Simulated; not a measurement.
Values are calculated unless marked as measured or tabulated.
Pd4+, configuration [Kr] 4d6.

Code: a radial shooting solver on a logarithmic mesh with Libxc functionals. Model: scalar-relativistic Kohn-Sham, PW91, spin-unpolarised, spherical densities, point nucleus.

Energy parts (hartree):
| part | energy |
|---|---|
| total | -5042.50894 |
| kinetic | 5230.65371 |
| electron-nucleus | -12093.71057 |
| Hartree | 1963.27094 |
| exchange-correlation | -142.72302 |

Orbitals (lengths in bohr, moments of r in powers of bohr):
| orbital | occ. | eigenvalue (hartree) | <r^4> | <1/r> |
|---|---|---|---|---|
| 1s | 2 | -890.4139 | 4.882e-06 | 48.24 |
| 2s | 2 | -131.8997 | 0.0008747 | 10.94 |
| 2p | 6 | -118.4933 | 0.0006267 | 10.58 |
| 3s | 2 | -25.57581 | 0.04157 | 3.828 |
| 3p | 6 | -21.16938 | 0.04468 | 3.647 |
| 3d | 10 | -14.17034 | 0.04371 | 3.421 |
| 4s | 2 | -5.26240 | 1.430 | 1.477 |
| 4p | 6 | -3.97795 | 2.097 | 1.337 |
| 4d | 6 | -2.10752 | 5.715 | 1.055 |
| 5s | 0 | -1.54388 | 44.81 | 0.5813 |
| 5p | 0 | -1.23318 | 74.32 | 0.5080 |

The highest occupied level is 4d at -57.348 eV. The density falls to 0.001 e/bohr^3 at r = 2.94 bohr. Summed over all electrons, <r^2> = 22.95 bohr^2, which gives a Langevin (diamagnetic) susceptibility term of -18.2 x 10^-6 cm^3/mol.

The calculation behind this needed 0.16 s of wall time on one thread (processor not recorded).
